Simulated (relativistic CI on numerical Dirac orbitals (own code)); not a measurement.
## Electric-dipole lines of Rn80+

Calculated at this level of theory: Dirac-Coulomb-Breit CI, separate exchange-only KLI orbitals for each configuration, a model potential for QED, unscaled Slater integrals (own radial code, finite nucleus).

Configurations in the expansion (outside the closed core 1s2): 2s2 2p2, 2s 2p3, 2p4, 2s2 2p 3s, 2p3 3s, 2s2 2p 3p, 2p3 3p, 2p3 3d, 2s2 2p 3d, 2s 2p2 3s, 2s 2p2 3p, 2s 2p2 3d, 2s2 2p 4s, 2s2 2p 4p, 2s2 2p 4d, 2s2 2p 4f. Levels of other configurations are missing.

| λ vac (nm) | Lower | Upper | A (s⁻¹) | gf | Branching (%) |
| --- | --- | --- | --- | --- | --- |
| 0.06984 | 2s2 2p2 1D_2 [3] | 2s2 2p 4d 3F°_3 [142] | 9.99e+14 | 5.11e-01 | 76.7 |
| 0.07693 | 2s2 2p2 3P_1 [2] | 2s2 2p 3d 3P°_1 [71] | 2.42e+15 | 6.45e-01 | 64.6 |
| 0.07699 | 2s 2p3 5S°_2 [8] | 2s 2p2 3d 5D_3 [176] | 1.29e+15 | 8.03e-01 | 41.5 |
| 0.07699 | 2s 2p3 5S°_2 [8] | 2s 2p2 3d 5D_2 [175] | 2.21e+15 | 9.82e-01 | 74.2 |
| 0.07700 | 2s2 2p2 3P_1 [2] | 2s2 2p 3d 3D°_2 [69] | 1.45e+15 | 6.45e-01 | 44.9 |
| 0.07704 | 2s2 2p2 1D_2 [3] | 2s2 2p 3d 3F°_3 [70] | 2.88e+15 | 1.80e+00 | 96.6 |
| 0.07708 | 2s2 2p2 1D_2 [3] | 2s2 2p 3d 3D°_2 [69] | 1.47e+15 | 6.53e-01 | 45.4 |
| 0.07714 | 2s 2p3 1D°_2 [12] | 2s 2p2 3d 3F_3 [187] | 2.88e+15 | 1.80e+00 | 96.1 |
| 0.07720 | 2s 2p3 3D°_3 [9] | 2s 2p2 3d 3F_4 [177] | 2.97e+15 | 2.39e+00 | 98.8 |
| 0.07721 | 2s 2p3 3D°_3 [9] | 2s 2p2 3d 5D_3 [176] | 1.59e+15 | 9.97e-01 | 51.2 |
| 0.07726 | 2s2 2p2 3P_0 [1] | 2s2 2p 3d 3D°_1 [32] | 3.85e+15 | 1.03e+00 | 88.4 |
| 0.07730 | 2s 2p3 3P°_2 [4] | 2s 2p2 3d 3P_1 [97] | 3.53e+15 | 9.50e-01 | 89.5 |
| 0.07736 | 2s 2p3 3P°_2 [4] | 2s 2p2 3d 3D_2 [93] | 3.21e+15 | 1.44e+00 | 85.2 |
| 0.07740 | 2s 2p3 1P°_1 [5] | 2s 2p2 3d 3F_2 [103] | 3.78e+15 | 1.70e+00 | 94.8 |
| 0.07740 | 2s 2p3 1P°_1 [5] | 2s 2p2 3d 3D_1 [102] | 3.35e+15 | 9.02e-01 | 87.9 |
| 0.07740 | 2s 2p3 3P°_2 [4] | 2s 2p2 3d 3D_3 [92] | 3.09e+15 | 1.94e+00 | 92.9 |
| 0.08036 | 2s2 2p2 1D_2 [3] | 2s 2p2 3p 3D°_3 [55] | 9.93e+14 | 6.73e-01 | 99.3 |
| 0.09230 | 2s 2p3 3D°_3 [9] | 2s 2p2 3d 3F_4 [116] | 9.94e+14 | 1.14e+00 | 93.4 |
| 0.09244 | 2s2 2p2 3P_2 [6] | 2s2 2p 3d 3D°_3 [83] | 2.44e+15 | 2.19e+00 | 90.2 |
| 0.09253 | 2s2 2p2 3P_2 [6] | 2s2 2p 3d 3D°_3 [81] | 2.26e+15 | 2.03e+00 | 88.6 |
| 0.09263 | 2s2 2p2 3P_2 [6] | 2s2 2p 3d 3P°_2 [79] | 1.29e+15 | 8.32e-01 | 86.9 |
| 0.09271 | 2s2 2p2 3P_1 [2] | 2s2 2p 3d 3P°_2 [33] | 2.50e+15 | 1.61e+00 | 89.7 |
| 0.09279 | 2s2 2p2 1D_2 [3] | 2s2 2p 3d 3F°_3 [34] | 2.86e+15 | 2.59e+00 | 100.0 |
| 0.09280 | 2s 2p3 5S°_2 [8] | 2s 2p2 3d 3F_3 [107] | 3.79e+15 | 3.43e+00 | 95.6 |
| 0.09282 | 2s 2p3 5S°_2 [8] | 2s 2p2 3d 3P_2 [106] | 1.92e+15 | 1.24e+00 | 76.4 |
| 0.09283 | 2s 2p3 3D°_3 [9] | 2s 2p2 3d 3F_4 [111] | 3.66e+15 | 4.26e+00 | 99.5 |
| 0.09286 | 2s 2p3 3D°_3 [9] | 2s 2p2 3d 3D_3 [110] | 2.20e+15 | 1.99e+00 | 78.3 |
| 0.09290 | 2s 2p3 3P°_2 [16] | 2s 2p2 3d 3D_2 [196] | 3.81e+15 | 2.47e+00 | 91.7 |
| 0.09291 | 2s2 2p2 1S_0 [7] | 2s2 2p 3d 1P°_1 [84] | 2.82e+15 | 1.09e+00 | 90.2 |
| 0.09291 | 2s 2p3 3P°_2 [4] | 2s 2p2 3d 3D_3 [39] | 2.87e+15 | 2.60e+00 | 100.0 |
| 0.09296 | 2s 2p3 3S°_1 [11] | 2s 2p2 3d 3P_2 [117] | 3.69e+15 | 2.39e+00 | 87.0 |
| 0.09300 | 2s 2p3 3P°_2 [16] | 2s 2p2 3d 3D_3 [195] | 2.66e+15 | 2.41e+00 | 97.8 |
| 0.09301 | 2s 2p3 1D°_2 [12] | 2s 2p2 3d 1F_3 [118] | 4.04e+15 | 3.66e+00 | 97.7 |
| 0.09301 | 2s 2p3 3P°_1 [13] | 2s 2p2 3d 3D_2 [120] | 1.99e+15 | 1.29e+00 | 66.9 |
| 0.09324 | 2p4 3P_2 [14] | 2p3 3d 3D°_3 [131] | 4.64e+15 | 4.23e+00 | 98.5 |
| 0.09337 | 2p4 3P_2 [14] | 2p3 3d 3D°_2 [130] | 2.06e+15 | 1.34e+00 | 96.6 |
| 0.09354 | 2s 2p3 1P°_1 [5] | 2s 2p2 3d 3D_2 [40] | 2.58e+15 | 1.69e+00 | 90.2 |
| 0.09369 | 2p4 1S_0 [15] | 2p3 3d 3D°_1 [132] | 2.88e+15 | 1.14e+00 | 89.3 |
| 0.26386 | 2s2 2p 3p 3D_2 [29] | 2s2 2p 4d 3F°_3 [142] | 3.01e+14 | 2.20e+00 | 23.1 |
| 0.26728 | 2s2 2p 3d 3F°_2 [31] | 2s2 2p 4f 3G_3 [143] | 5.99e+14 | 4.49e+00 | 92.6 |
| 0.26885 | 2s2 2p 3d 3D°_1 [32] | 2s2 2p 4f 3F_2 [144] | 5.36e+14 | 2.91e+00 | 81.0 |
| 0.27824 | 2s2 2p 3d 3P°_2 [33] | 2s2 2p 4f 3D_3 [146] | 5.55e+14 | 4.51e+00 | 88.1 |
| 0.27861 | 2s2 2p 3d 3F°_3 [34] | 2s2 2p 4f 3G_4 [145] | 6.09e+14 | 6.38e+00 | 97.1 |
| 0.36555 | 2s2 2p2 3P_1 [2] | 2s 2p3 3S°_1 [11] | 8.00e+13 | 4.81e-01 | 89.4 |
| 0.36672 | 2s2 2p2 1D_2 [3] | 2s 2p3 1D°_2 [12] | 8.13e+13 | 8.19e-01 | 92.5 |

Terms are leading LS components. Brackets give the number of a level in order of energy, since labels repeat. The list gives strong lines, with weight on those to low levels, without lines whose two gauges differ by over a factor of 2.5, among the lowest 200 of 274 levels, so that lines to higher ones, which can be the strongest, are missing. Levels whose partners in the same complex of configurations lie outside the list can be far off, and so can their lines. Rates are taken at the computed energies, electric ones in the length gauge.

At this charge energies of transitions that change n are usually good to better than 1 %, and those within a shell (Δn = 0) to a few per cent.

(1) From the table, what is the radiative lifetime of 2s2 2p 4d 3F°_3?

Results:

(1) The listed rates from this level add up to about 1.30e+15 s⁻¹, 100 % of its decay; with all channels τ = 7.68e-16 s.

LS names give the leading component of a level, which can be under half, so a name can repeat, a term be missing and a line seem to break the LS rules.

The calculation behind this needed 1.1 s (wall time) on one thread (processor not recorded).
